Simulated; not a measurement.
**Which is lower?**

Two relaxed structures of C2H4B2, singlet (PBE0-D4/def2-TZVP; forces vanish, vibrations not checked).

A:

| atom | x (Å) | y (Å) | z (Å) |
| --- | --- | --- | --- |
| C1 | -0.2556 | 1.0021 | -0.3182 |
| C2 | 0.5365 | -0.0455 | 0.3326 |
| B3 | 1.4213 | -0.8444 | 0.9992 |
| B4 | 0.2718 | -1.6366 | 0.4314 |
| H5 | -1.1513 | 0.5965 | -0.7954 |
| H6 | -0.5694 | 1.7529 | 0.4120 |
| H7 | 0.3376 | 1.5095 | -1.0837 |
| H8 | -0.5909 | -2.3346 | 0.0221 |

B:

C1  (-0.295, 1.064, -0.352)
C2  (0.358, -1.669, 0.489)
B3  (1.431, -1.041, 1.037)
B4  (0.499, -0.070, 0.314)
H5  (-1.203, 0.703, -0.844)
H6  (-0.586, 1.814, 0.389)
H7  (0.318, 1.571, -1.103)
H8  (-0.432, -2.299, 0.113)
(Å)

Computed with an electronic-structure code (basis: def2-TZVPP); correlated methods freeze the cores. B3LYP uses VWN-RPA correlation.

Problem. Which structure is lower at CCSD(T), and by how much? (Judge from chemistry; the value comes from the calculation.)

Solution. Computed: B, by 34.1 kJ/mol (electronic energy, against the other). By their contacts, A is C₂H₄B₂ ([CH3][C]1[B][BH]1) and B is C₂H₄B₂ ([CH3][B]1[B][CH]1).

All methods give the same order:

```tsv
method	E(B) − E(A) (kJ/mol)
PBE-D4	-32.3
r2SCAN-D4	-34.8
PBE0-D4	-33.4
B3LYP-D4	-33.1
wB97M-V	-36.3
HF	-34.6
MP2	-32.8
CCSD	-35.0
CCSD(T)	-34.1
```

The T1 diagnostic stays at or below 0.015. The restricted Hartree–Fock reference is unstable towards an unrestricted one at one or more of these structures.

Labels in which every atom is bracketed show which atoms are joined, not bond orders.

For scale, one of the runs: CCSD(T)/def2-TZVPP, 180 basis functions, launched by `dft run in.yaml --threads 2 --pin off --events-out ev --progress --plain --max-ram 4352MiB`. Hardware: 2 CPU threads of an Arm Neoverse V2, shared host. Wall time 33 s; peak host memory 1.8 GiB.
